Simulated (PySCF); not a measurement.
Match the calculated data to a structure.

All candidates are C5H15NOSi2.

| technique | computed result |
| --- | --- |
| 13C NMR | chemical shifts (computed TMS as zero) by class: 32.3 (1 C), 19.2 (1 C), 18.0 (1 C), 7.3 (1 C), 6.1 (1 C) ppm [GIAO PBE0/pcSseg-1] |
| 1H NMR | chemical shifts (computed TMS as zero) by class: 5.13 (3 H), 4.81 (1 H), 2.09 (1 H), 0.91 (2 H), 0.73 (1 H), 0.71 (1 H), 0.68 (1 H), 0.53 (1 H), 0.44 (1 H), 0.43 (1 H), 0.17 (1 H), -0.05 (1 H) ppm [GIAO PBE0/pcSseg-1] |
| NMR, other nuclei | isotropic shieldings of nuclei other than C and H, by class: 235 (1 N), 289 (1 O), 376 (1 Si), 399 (1 Si) ppm [GIAO PBE0/pcSseg-1] |
| Dipole | 1.38 D [PBE0/pcSseg-1] |
| Rotational structure | rotational constants A, B, C: 1.497, 0.596, 0.468 GHz [GFN2-xTB] |

Electronic properties: PySCF, gas phase, density fitting. Levels stand in brackets. Isolated species at its GFN2-xTB geometry (one conformer only). GFN2-xTB frequencies show an imaginary mode (34i cm⁻¹), so this geometry is no minimum at that level. NMR classes are plain means over equivalent atoms (diastereotopic ones count apart unless rotation or inversion swaps them), as if these changed places fast.

Task: Which candidate is it?
A. `CNC(=O)[C@@H]([SiH3])C[SiH2]C`
B. `C=C(C)[Si@H](C[SiH2]N)OC`
C. `NC[C@H]1C[C@H]([SiH2]O[SiH3])C1`
D. `N[Si@@H](CCC1CC1)O[SiH3]`
E. `CC(C)CC(=O)[Si@H](N)[SiH3]`

Result: D. It is `N[Si@@H](CCC1CC1)O[SiH3]`. Numbering: `[NH2:1][Si@@H:2]([CH2:3][CH2:4][CH:5]1[CH2:6][CH2:7]1)[O:8][SiH3:9]`. Its formula, C5H15NOSi2, gives 1 degree of unsaturation: 1 ring and 0 π bonds in the structure found. 5 carbons fall into 5 classes; from least to most shielded: chain CH2 carbon [C4] (32.3 ppm), chain sp3 carbon bound to silicon [C3] (19.2 ppm), three-membered-ring carbon [C5] (18.0 ppm), three-membered-ring carbon [C6] (7.3 ppm), three-membered-ring carbon [C7] (6.1 ppm). Hydrogen classes from least to most shielded: 3 H on an oxygen-bound silicon, Si9 (5.13 ppm), 1 H on an oxygen-bound silicon, Si2 (4.81 ppm), 1 H on a chain CH2 carbon, C4 (2.09 ppm), 2 H on a silicon-bound nitrogen, N1 (0.91 ppm), 1 H on an sp3 carbon bound to silicon, C3 (0.73 ppm), 1 H on an sp3 carbon bound to silicon, C3 (0.71 ppm), 1 H on a three-membered-ring carbon, C5 (0.68 ppm), 1 H on a three-membered-ring carbon, C6 (0.53 ppm), 1 H on a three-membered-ring carbon, C7 (0.44 ppm), 1 H on a chain CH2 carbon, C4 (0.43 ppm), 1 H on a three-membered-ring carbon, C6 (0.17 ppm), 1 H on a three-membered-ring carbon, C7 (-0.05 ppm). The other shieldings belong to: 235 ppm, silicon-bound nitrogen [N1]; 289 ppm, siloxane oxygen [O8]; 376 ppm, oxygen-bound silicon [Si2]; 399 ppm, oxygen-bound silicon [Si9]. The optimised geometry has point group C1 and is an asymmetric top.

The others, at the same levels:
- `NC[C@H]1C[C@H]([SiH2]O[SiH3])C1` fails: it has 4 carbon classes against 5; its computed 13C shifts are 56.2 (1 C), 40.2 (1 C), 25.0 (2 C), 14.9 (1 C) ppm, 1H shifts are 5.12 (3 H), 5.03 (2 H), 2.72 (2 H), 1.98 (1 H), 1.88 (2 H), 1.81 (1 H), 1.79 (2 H), 0.41 (2 H) ppm and rotational constant A is 3.061 GHz (against 1.497 GHz).
- `C=C(C)[Si@H](C[SiH2]N)OC` fails: its computed 13C shifts are 154.1 (1 C), 132.0 (1 C), 52.6 (1 C), 25.0 (1 C), -4.0 (1 C) ppm, 1H shifts are 6.07 (1 H), 5.74 (1 H), 5.18 (1 H), 5.06 (1 H), 4.99 (1 H), 3.97 (3 H), 1.84 (3 H), 0.46 (1 H), 0.43 (2 H), -0.39 (1 H) ppm and rotational constant A is 1.751 GHz (against 1.497 GHz).
- `CNC(=O)[C@@H]([SiH3])C[SiH2]C` fails: its computed 13C shifts are 179.8 (1 C), 31.6 (1 C), 27.2 (1 C), 12.3 (1 C), -7.8 (1 C) ppm, 1H shifts are 4.79 (1 H), 4.34 (1 H), 4.12 (1 H), 4.00 (3 H), 3.20 (3 H), 2.49 (1 H), 1.24 (1 H), 0.94 (1 H), 0.13 (3 H) ppm and rotational constant A is 1.181 GHz (against 1.497 GHz).
- `CC(C)CC(=O)[Si@H](N)[SiH3]` fails: its computed 13C shifts are 257.9 (1 C), 60.8 (1 C), 26.5 (1 C), 24.9 (1 C), 23.7 (1 C) ppm, 1H shifts are 5.03 (1 H), 3.43 (3 H), 2.62 (1 H), 2.44 (1 H), 2.06 (1 H), 0.92 (3 H), 0.69 (3 H), 0.49 (2 H) ppm and rotational constant A is 1.726 GHz (against 1.497 GHz).

Each candidate is one conformer, not necessarily the lowest. Dipoles, sizes and rotational constants follow the conformer. The torsions of the flexible species, by atom-mapped SMILES:
- `[NH2:1][CH2:2][C@H:3]1[CH2:4][C@H:5]([SiH2:6][O:7][SiH3:8])[CH2:9]1`: N1–C2–C3–C4 -174°, C4–C5–Si6–O7 66°, C5–Si6–O7–Si8 -18°, H–N1–C2–C3 -60°, H–N1–C2–C3 58°
- `[CH3:1][NH:2][C:3](=[O:4])[C@@H:5]([SiH3:6])[CH2:7][SiH2:8][CH3:9]`: C1–N2–C3–O4 -2°, N2–C3–C5–Si6 -177°, C3–C5–C7–Si8 -60°, C5–C7–Si8–C9 50°
- `[CH3:1][CH:2]([CH3:3])[CH2:4][C:5](=[O:6])[Si@H:7]([NH2:8])[SiH3:9]`: C1–C2–C4–C5 71°, C2–C4–C5–O6 27°, C4–C5–Si7–N8 -158°, H–N8–Si7–C5 57°, H–N8–Si7–C5 -79°

The conformers of `N[Si@@H](CCC1CC1)O[SiH3]` and `C=C(C)[Si@H](C[SiH2]N)OC` aren't listed.

Timing: 5 timed runs behind this (PBE0/pcSseg-1 NMR shielding; inputs of 24 atoms) took 56 s to 2.1 min of wall time each (median 66 s), on one thread of various Arm Neoverse processors. The hosts were shared with other jobs, which can slow a run.
